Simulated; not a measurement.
A set of 12 reactions (ligand exchange), with CCSD(T)/CBS values in kJ/mol:

```csv
reaction,ΔE
`C[SiH2][SiH2]CF` + H₂Te → `C[SiH2][SiH2][TeH]` + `CF`,-93.9
`CCB(N)Br` + HCl → `CCB(N)Cl` + HBr,-3.5
`[BH2][GeH2][SiH2]C` + HCl → `C[SiH2][GeH2][Cl]` + BH₃,-69.8
`C[SiH2][SiH2]CF` + `O=C[SeH]` → `C[SiH2][Se]C=O` + `FC[SiH3]`,-66.8
`BSC(=C)CF` + `OCO` → `BOCO` + `C=C(S)CF`,-85.4
`FB[Si](F)(F)F` + `BO` → `BOBF` + `F[SiH](F)F`,-162.3
`C[SiH2][SiH2]CF` + H₂S → `C[SiH2][SiH2]S` + `CF`,-79.9
`F[SiH](F)[SiH2]Cl` + `C=C=N` → `C=C=N[SiH2]Cl` + `F[SiH2]F`,-90.1
`C[SiH](O)S[SiH3]` + NH₃ → `N[SiH](O)S[SiH3]` + CH₄,-63.2
`Cl[SiH](Cl)[O][GeH3]` + `[SH][GeH2][Cl]` → `[Cl][GeH2][S][GeH3]` + `O[SiH](Cl)Cl`,-11.4
`[NH2][Ga]([F])[SiH2]F` + NH₃ → `[NH2][Ga]([NH2])[F]` + `F[SiH3]`,-19.1
`[Cl][Hf]([Cl])([Cl])[c]1ccccc1` + H₂S → `[SH][Hf]([Cl])([Cl])[Cl]` + `c1ccccc1`,-121.2
```

Gas-phase electronic energies from the program, PBE0-D4/def2-TZVP geometries. CCSD(T)/CBS is the MP2 limit (def2-TZVPP, def2-QZVPP) plus CCSD(T) − MP2 in def2-TZVPP, frozen cores. This one scheme is used for every species. DFT in def2-TZVPP. B3LYP here is the variant with VWN-RPA as its local correlation; programs differ in this. Elements past krypton have def2 core potentials. For Br, Ga, Ge, Hf, Se, Te outer-core shells are correlated without core-valence functions, which leaves a few kJ/mol of doubt a bond. Scalar relativity is left out up to krypton. One conformer a species, not always the lowest.

**Question.** Give the mean, mean absolute and largest difference (level minus CCSD(T)/CBS, kJ/mol) for: r2SCAN-D4, B3LYP-D4, ωB97X-V, PBE, r2SCAN, B3LYP, MP2/def2-TZVPP, CCSD/def2-TZVPP, CCSD(T)/def2-TZVPP, HF/def2-QZVPP, MP2/def2-QZVPP, SCS-MP2/def2-QZVPP, HF/CBS(def2), CCSD/CBS(def2). (Best estimate.)

**Answer.** Computed: 
| level | mean | mean absolute | largest |
| --- | --- | --- | --- |
| r2SCAN-D4 | 2.0 | 4.6 | 10.4 |
| B3LYP-D4 | 0.0 | 6.3 | -19.4 |
| ωB97X-V | 2.1 | 5.0 | 10.9 |
| PBE | 7.8 | 11.6 | 22.4 |
| r2SCAN | 1.6 | 4.8 | -10.7 |
| B3LYP | -1.1 | 7.8 | -24.2 |
| MP2/def2-TZVPP | -2.4 | 6.3 | 17.6 |
| CCSD/def2-TZVPP | 0.2 | 4.5 | -11.9 |
| CCSD(T)/def2-TZVPP | 1.6 | 2.8 | 8.0 |
| HF/def2-QZVPP | -13.7 | 18.0 | -62.2 |
| MP2/def2-QZVPP | -3.4 | 7.1 | 18.5 |
| SCS-MP2/def2-QZVPP | -4.2 | 5.5 | -13.3 |
| HF/CBS(def2) | -13.7 | 18.1 | -62.3 |
| CCSD/CBS(def2) | -1.3 | 2.1 | -9.8 |

The largest T1 diagnostic in the set is 0.015, for `C=C=N` (customary mark 0.02).

CCSD(T)/CBS is a level of theory with its own doubt, and the functionals carry their triple-zeta basis error, so these figures describe this set and don't rank the functionals.

Wall times of runs on species here (2 to 15 atoms): PBE0-D4/def2-TZVPP single point (42 runs), 0.2 to 13 s each on 2 to 5 threads, plus one NVIDIA H100 GPU for one of the runs; wB97X-V/def2-TZVPP single point (42 runs), 0.45 to 14 s each on 2 to 5 threads, plus one NVIDIA H100 GPU for one of the runs; MP2/def2-QZVPP single point (28 runs), 6.5 to 39 s each on 2 to 5 threads, plus one NVIDIA H100 GPU for one of the runs; PBE0-D4/def2-TZVP vibrational analysis (35 runs), 1.5 s to 4 min each on 2 to 4 threads. They ran on various AMD EPYC, Arm Neoverse and Intel Xeon processors (where recorded). Some hosts and some GPUs were shared, and the program was a development build.
